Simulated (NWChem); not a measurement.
```csv
,SMILES,formula,geometry optimised at
A,[Br][HfH3],HfH3Br,PBE-D3(BJ)/def2-SVP
B,[OH][GeH]([F])[F],GeH2OF2,PBE0/def2-SVP
C,[Br][PbH],"PbHBr, singlet",PBE0/def2-SVP
D,[Cl][GeH],"GeHCl, singlet",PBE0-D3(BJ)/def2-TZVP
```

### Question
Rank by dipole moment, lowest first, as NWChem gives it at CAM-B3LYP/def2-TZVP; def2 core potentials past Kr. Flexible species stand in one conformer each, which need not be the lowest.

### Answer
A (0.49 D), B (1.23 D), D (1.89 D), C (3.99 D)
